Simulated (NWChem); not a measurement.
Molecule: InH5O2; SMILES of its parts O.[InH2][OH]

```xyz
8

In     0.0651     0.4967     0.0003
H      0.2768     1.1673    -1.5828
H      0.4241     0.9905     1.6204
O     -1.4149    -1.0240     0.0688
H     -1.9483    -1.0699    -0.7469
O      1.0066    -1.6794    -0.0767
H     -0.0184    -1.8267    -0.0347
H      1.3400    -1.9708     0.7940
```
Atoms are numbered in this order, from 1.

Computed with NWChem. Structure relaxed at the PBE-D3(BJ)/def2-SVP level. def2 effective core potentials on In; no spin-orbit coupling. Vertical excitations in the gas phase; the lowest state need not have the same character in each row.

```csv
level,"lowest excitation, singlet (eV)",oscillator strength of that lowest state,"lowest state with f > 0.02, singlet (eV)",orbital gap (eV)
"PBE/def2-SVP, TDA",5.04,0.002,5.92,4.92
"B3LYP/def2-SVP, TDA",5.64,0.004,6.55,6.70
"LDA (Slater exchange, VWN5)/def2-SVP, TDA",5.00,0.002,5.92,4.87
"BHandHLYP/def2-SVP, TDA",?,?,?,?
```

**Question.** Some entries are withheld; supply them.

**Answer.** 
- BHandHLYP/def2-SVP, TDA, lowest excitation, singlet (eV): 6.48
- BHandHLYP/def2-SVP, TDA, oscillator strength of that lowest state: 0.009
- BHandHLYP/def2-SVP, TDA, lowest state with f > 0.02, singlet (eV): 7.24
- BHandHLYP/def2-SVP, TDA, orbital gap (eV): 9.30
